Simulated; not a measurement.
Q: Neutral flerovium, 114 electrons, occupied as [Rn] 5f14 6d10 7s2 7d2 (a chosen configuration; the ground configuration is not known). Calculated with a radial shooting solver on a logarithmic mesh with Libxc functionals: Dirac Kohn-Sham, LDA (Slater exchange, Perdew-Zunger correlation), spin-unpolarised, spherical densities, point nucleus; open shells fill j = l - 1/2 first. Some entries of the table are withheld. Estimate them.

orbital,occ.,eigenvalue (hartree),r(max) (bohr)
1s1/2,2,-7453.885,0.004915
2s1/2,2,-1529.356,0.03311
2p1/2,2,-1481.140,0.02137
2p3/2,4,-1036.711,0.03386
3s1/2,2,-411.2636,0.09597
3p1/2,2,(1),0.08739
3p3/2,4,(2),0.1116
3d3/2,4,-253.4071,0.08413
3d5/2,6,-235.5728,0.08993
4s1/2,2,-118.6772,0.2130
4p1/2,2,-108.8028,(3)
4p3/2,4,-77.86647,(4)
4d3/2,4,-63.78152,0.2379
4d5/2,6,-58.93668,0.2490
4f5/2,6,-40.46266,(5)
4f7/2,8,-39.02852,(6)
5s1/2,2,-31.60009,0.4234
5p1/2,2,-27.24596,0.4278
5p3/2,4,-18.23460,0.5102
5d3/2,4,-12.27221,0.5256
5d5/2,6,-11.02719,0.5483
6s1/2,2,-6.25376,0.8331
6p1/2,2,-4.67018,0.8740
5f5/2,6,-3.95375,(7)
5f7/2,8,-3.68270,(8)
6p3/2,4,-2.71036,1.067
6d3/2,4,-0.96757,1.256
6d5/2,6,-0.80538,1.331
7s1/2,2,-0.80500,1.862
7p1/2,0,(9),2.140
7p3/2,0,(10),2.808
7d3/2,2,-0.04447,5.483
7d5/2,0,-0.04022,5.853

A: 
(1) 3p1/2 eigenvalue (hartree): -390.1811
(2) 3p3/2 eigenvalue (hartree): -282.2736
(3) 4p1/2 r(max) (bohr): 0.2079
(4) 4p3/2 r(max) (bohr): 0.2520
(5) 4f5/2 r(max) (bohr): 0.2027
(6) 4f7/2 r(max) (bohr): 0.2074
(7) 5f5/2 r(max) (bohr): 0.5844
(8) 5f7/2 r(max) (bohr): 0.5966
(9) 7p1/2 eigenvalue (hartree): -0.45413
(10) 7p3/2 eigenvalue (hartree): -0.25150

Cost: the run behind this took 0.29 s on one thread (processor not recorded).
